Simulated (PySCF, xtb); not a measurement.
B(Cl)(Me)(OSiH3) (CH6BClOSi), SMILES CB(Cl)O[SiH3].

xtb 6.7.1 with GFN2-xTB at its own geometry gives an orbital gap of 5.03 eV and a dipole moment of 3.07 D.

Coordinates come from a r2SCAN-D4/def2-SVP optimisation. This is a generated structure with no PubChem entry under its InChIKey; it may be hypothetical. One conformer was computed; it need not be the lowest.

What does PySCF with CAM-B3LYP/def2-TZVP give? (Estimate from the structure and the level; the computed values follow.)

gap 10.92 eV (levels -10.06 and 0.87 eV), dipole 2.40 D.
